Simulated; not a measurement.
A set of 12 reactions (atomization), with CCSD(T)/CBS values in kJ/mol:

```tsv
reaction	ΔE
`Cl[SiH](Cl)C[CH2][GeH3]` → 2 C• + 2 Cl• + Ge• + 8 H• + Si•	4755.0
`C[SiH](N)CN` → 2 C• + 10 H• + 2 N• + Si•	5403.6
`[CH3][Al]([Cl])[I]` → Al• + C• + Cl• + 3 H• + I•	2346.4
`C[SiH2][Al]([F])[SiH3]` → Al• + C• + F• + 8 H• + 2 Si•	4250.0
`FB(F)[SeH]` → B• + 2 F• + H• + Se•	1978.2
`BC([SiH3])BCl` → 2 B• + C• + Cl• + 7 H• + Si•	4162.0
`COCC(=O)O` → 3 C• + 6 H• + 3 O•	4940.3
`C12C3C4C1C1C2C3C41` → 8 C• + 8 H•	7108.4
`N[SiH](C=O)CO` → 2 C• + 7 H• + N• + 2 O• + Si•	4904.5
`[CH3][Al]([CH3])[O]B(O)O` → Al• + B• + 2 C• + 8 H• + 3 O•	6199.2
`C=C1[NH][AlH][CH2]O1` → Al• + 3 C• + 6 H• + N• + O•	4701.3
`B[S][AlH2]` → Al• + B• + 4 H• + S•	2097.9
```

Program: an electronic-structure code. Geometries: PBE0-D4/def2-TZVP. ΔE: electronic, gas phase. CCSD(T)/CBS is the MP2 limit (def2-TZVPP, def2-QZVPP) plus CCSD(T) − MP2 in def2-TZVPP, frozen cores. This one scheme is used for every species, atoms too. DFT in def2-TZVPP. B3LYP here is the variant with VWN-RPA as its local correlation; programs differ in this. Open shells (•) are unrestricted, without spin–orbit coupling. Spin–orbit coupling would lower the free atoms: a little for Al, B, C, Cl, F, O, S, Si; clearly for Ge, Se; strongly for I. Elements past krypton have def2 core potentials. Bonds to Ge, I, Se are less sure, by a few kJ/mol each and by 10 to 20 or more in all where they break to atoms, as the def2 sets lack core-valence functions. Scalar relativity is left out up to krypton. One conformer a species, not always the lowest.

(1) Give the mean, mean absolute and largest difference (level minus CCSD(T)/CBS, kJ/mol) for: PBE0-D4, B3LYP-D4, ωB97M-V, B2PLYP, B3LYP, HF/def2-TZVPP, MP2/def2-TZVPP, SCS-MP2/def2-TZVPP, CCSD/def2-TZVPP, CCSD(T)/def2-TZVPP, HF/def2-QZVPP, MP2/def2-QZVPP, SCS-MP2/def2-QZVPP, HF/CBS(def2). (An estimate is asked.)

The largest T1 diagnostic in the set is 0.018, for Al• (customary mark 0.045).

CCSD(T)/CBS is a level of theory with its own doubt, and the functionals carry their triple-zeta basis error, so these figures describe this set and don't rank the functionals.

## Answers

(1) The calculation gave: 
```
             level     mean  mean absolute  largest
           PBE0-D4     13.1           34.0    182.1
          B3LYP-D4     -8.9           18.3    -44.4
           ωB97M-V     15.9           22.3     63.6
            B2PLYP    -51.4           51.4    -91.2
             B3LYP    -50.5           50.5   -112.9
     HF/def2-TZVPP  -1179.9         1179.9  -1974.9
    MP2/def2-TZVPP    -33.1           43.1   -116.5
SCS-MP2/def2-TZVPP    -61.7           61.7    -92.2
   CCSD/def2-TZVPP   -180.3          180.3   -298.7
CCSD(T)/def2-TZVPP   -113.9          113.9   -166.6
     HF/def2-QZVPP  -1174.3         1174.3  -1969.8
    MP2/def2-QZVPP     34.2           45.6    124.0
SCS-MP2/def2-QZVPP     13.8           18.5     38.0
      HF/CBS(def2)  -1173.4         1173.4  -1969.0
```

Wall-clock times of runs on species here (5 to 16 atoms): PBE0-D4/def2-TZVPP single point (12 runs), 1.2 to 4.6 s each on 2 to 4 threads, plus one NVIDIA H100 GPU for 4 of the runs; B3LYP-D4/def2-TZVPP single point (12 runs), 2 to 9 s each on 2 to 4 threads, plus one NVIDIA H100 GPU for 4 of the runs; wB97M-V/def2-TZVPP single point (12 runs), 3.7 to 17 s each on 2 to 4 threads, plus one NVIDIA H100 GPU for 4 of the runs; MP2/def2-QZVPP single point (12 runs), 4 to 36 s each on 2 to 4 threads, plus one NVIDIA H100 GPU for 4 of the runs; CCSD(T)/def2-TZVPP single point (12 runs), 7 s to 16 min each on 2 to 4 threads, plus one NVIDIA H100 GPU for 4 of the runs; PBE0-D4/def2-TZVP vibrational analysis (6 runs), 52 s to 4 min each on 2 to 4 threads, plus one NVIDIA H100 GPU for 2 of the runs. They ran on various AMD EPYC and Arm Neoverse processors (where recorded). Some hosts and some GPUs were shared, so the times are rough. The program was a development build.
